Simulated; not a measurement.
Harmonic frequencies (cm⁻¹) at PBE0-D4/def2-TZVP from the program: 132, 211, 267, 301, 340, 391, 592, 707, 740, 745, 834, 879, 915, 950, 1392, 1582, 2228, 3149, 3245, 3611, 3706.

Each molecule was computed in one conformer, which needn't be the lowest.

(1) Which molecule is it?
A. `C[Si](N)F`•
B. `CC[B]Br`•
C. `[CH2][SiH](N)F`•
D. `C[N][SiH2]F`•

## Answers

(1) C.

Wall-clock times of runs on species here: PBE0-D4/def2-TZVP vibrational analysis (4 runs), 72 s to 1.7 min each. They ran on 4 threads of various AMD EPYC and Arm Neoverse processors. Shared hosts; development build.
